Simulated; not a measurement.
The numbers below are computed, except where a source is named.
Correlation energies from several functionals, in hartree. Species: Hs15+ [Rn] 5f7; Bh [Rn] 5f14 6d5 7s2; Te+ [Kr] 4d10 5s2 5p3. Code: a radial shooting solver on a logarithmic mesh with Libxc functionals. Model: non-relativistic Kohn-Sham, exchange-only LDA, spin-polarised, spherical densities, point nucleus. Every spin shell is full or empty, so the densities are truly spherical. Functionals are evaluated on that one density, not self-consistently.

| functional | Hs15+ | Bh | Te+ |
|---|---|---|---|
| PW92 | -10.645 | -11.537 | -4.8937 |
| PZ | -10.654 | -11.548 | -4.8905 |
| Chachiyo | -10.541 | -11.419 | -4.8288 |
| PBE | -6.2541 | -6.9731 | -2.7314 |
| LYP | -5.3125 | -5.9035 | -2.5806 |
| P86 | -7.0415 | -7.8038 | -3.0982 |
| PW91 | -6.7303 | -7.4544 | -2.9527 |
| OP (B88) | -5.2608 | -5.8148 | -2.5013 |
| TPSS | -6.2525 | -6.9661 | -2.7317 |
| SCAN | -6.3097 | -7.0485 | -2.7304 |
| B95 | -8.0370 | -8.7225 | -3.3332 |
| Tao-Mo | -6.1458 | -6.8486 | -2.6387 |

Run times: 3 timed runs behind this took 0.31 to 0.5 s of wall time each, on one thread (processor not recorded).
